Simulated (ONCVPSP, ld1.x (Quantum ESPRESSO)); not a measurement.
**Hardness and transferability of assorted potentials**

Generated with ld1.x 7.5 (TM, RRKJ, ultrasoft, PAW), atompaw 4.2 or ONCVPSP 4.0.1. The cutoff is in Ry: for ld1.x and atompaw files where the sum of valence levels is converged to 10 mRy in a Bessel basis, for ONCV files where the hardest occupied wave has 1 mHa per electron of residual kinetic energy. The error is the largest all-electron minus pseudo excitation energy over each file’s own test configurations (ionisations up to +4, promotions, holes and added fractions of an electron), all of which were solved. The labels leave out finer settings (local radius, basis sizes, second energies), which also bear on the numbers. Spin-polarised tests are not counted. The rows are a selection from randomly drawn settings: files with unsolved tests, undetermined cutoffs or missed reference levels are left out.

A true bound ghost makes a file unfit for plane-wave use even where its test errors are small: the radial tests pick states by their node count and pass the ghost by.

| element | potential | cutoff (Ry) | largest error (meV) | bound ghosts |
| --- | --- | --- | --- | --- |
| F | ONCV, PBE, scalar-relativistic, rc 0.80/1.65/1.70 (spd), local s, core correction yes, reference 2s2 2p5, qcut 9.7/8.2/5.7, projectors 0/1/2 | 86 | +1777 | none |
| Cl | ONCV, PBEsol, scalar-relativistic, rc 1.30/1.15 (sp), local smoothed, core correction no, reference 3s2 3p5, qcut 5.5/5.7, projectors 2/1 | 231 | +81 | none |
| Ti | ONCV, PBE, scalar-relativistic, rc 1.55/1.50/1.35 (spd), local smoothed, core correction yes, reference 3s2 3p6 3d2 4s1 4p1, qcut 8.7/9.2/13.4, projectors 2/2/2 | 109 | +0.9 | none |
| Ga | ultrasoft, PBE, scalar-relativistic, rc 2.00/1.80/2.00 (spd), local smoothed, core correction yes, reference 4s2 4p1 | 6 | -182 | d |
| Ge | ONCV, Wu-Cohen, scalar-relativistic, rc 1.50/1.55/0.80 (spd), local smoothed, core correction no, reference 3d10 4s1.5 4p2.5, qcut 5.4/5.6/17.7, projectors 1/2/2 | 273 | -9.8 | s |
| Gd | ONCV, PBEsol, scalar-relativistic, rc 2.50/1.40/2.90/1.45 (spdf), local smoothed, core correction yes, reference 4f6.5 5s2 5p6 5d1.5 6s2, qcut 3.7/5.1/5.7/11.8, projectors 2/2/2/2 | 118 | +82 | none |
| Au | ONCV, PBEsol, fully relativistic, rc 1.25/1.45/1.50 (spd), local smoothed, core correction no, reference 5s2 5p6 5d10, qcut 7.7/7.6/7.4, projectors 3/2/2 | 63 | -72 | s |
| Hg | ONCV, LDA (Perdew-Zunger), scalar-relativistic, rc 1.45/1.00/1.90 (spd), local smoothed, core correction yes, reference 5s2 5p6 5d10 6s2, qcut 6.6/9.2/9.2, projectors 2/1/1 | 90 | +93 | none |
| Am | ONCV, PBEsol, scalar-relativistic, rc 2.35/2.85/2.35 (spd), local d, core correction yes, reference 6s2 6p6 7s2, qcut 6.7/5/4.8, projectors 2/2/0 | 25 | -61 | none |

Q: Fill in the row for W: ONCV, PW91, scalar-relativistic, rc 1.60/1.75/2.40 (spd), local smoothed, core correction yes, reference 5s2 5p6 5d4 6s2, qcut 8.9/7.9/7, projectors 2/1/2.

A: cutoff 51 Ry, largest error -26 meV, bound ghosts: none.

Cost: 10 timed runs behind this took 2 to 15 s of wall time each (median 4.5 s), on one thread (processor not recorded).
